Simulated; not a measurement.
**A barrier at the coupled-cluster level**

Start structure (H$_{2}$BrO$_{2}$, doublet), relaxed at PBE0-D4/def2-TZVP:

H1  (0.634, -1.164, -0.118)
Br2  (1.195, -2.273, -0.837)
O3  (-0.156, 0.388, 0.804)
O4  (-0.639, 1.139, -0.148)
H5  (-1.033, 1.910, 0.300)
(Å)

The step: HO₂ ([O][OH]) + HBr → H₂O₂ ([OH][OH]) + Br; bonds formed: H1–O3; bonds broken: H1–Br2. Program: an electronic-structure code. Basis: def2-TZVPP and def2-QZVPP. Cores are frozen in the correlated methods; orbitals are unrestricted. Filled d shells of the heavier atoms are correlated. The def2 sets are not built for correlating such inner shells, so the correlated values are less sure here. Extrapolation: Hartree–Fock as exp(−7.88 √X), correlation as X^−2.97. Energies below are by CCSD(T) at an estimated basis limit (MP2 extrapolated from triple and quadruple zeta, plus CCSD(T) − MP2 in triple zeta).

(1) What are the electronic barrier and the energy of the step, from the start structure to the end structure? (An estimate is asked for; the value comes from the calculation.)

No T1 diagnostic of these runs exceeds 0.029. ⟨S²⟩ of the unrestricted Hartree–Fock references: 0.76 to 0.80 (a pure state has 0.75).

## Answers

(1) By the calculation: Barrier 61.0 kJ/mol; step energy 0.8 kJ/mol (uphill); reverse barrier, their difference, 60.2 kJ/mol. Barrier and step energy count from the start structure, the reverse barrier from the end structure.

The saddle point: One imaginary mode of 1252i cm⁻¹.
| pair | start (Å) | saddle (Å) | end (Å) |
| --- | --- | --- | --- |
| H1–O3 | 1.97 | 1.17 | 0.97 |
| H1–Br2 | 1.44 | 1.67 | 2.83 |

Zero-point energy (harmonic, PBE0-D4): ZPE is 60.0 kJ/mol at the start and 55.8 kJ/mol at the saddle, so the barrier goes from 61.0 to 56.8 kJ/mol.

Labels in which every atom is bracketed show which atoms are joined, not bond orders.

For scale, one of the runs: CCSD(T)/def2-TZVPP, 138 basis functions, launched by `dft run in.yaml --threads 4 --pin off --events-out ev --progress --plain --max-ram 9574MiB`. Time: 54 s of wall clock on 4 CPU threads of a Oxide Virtual Turin-like; the host was shared. Peak host memory: 2.1 GiB.
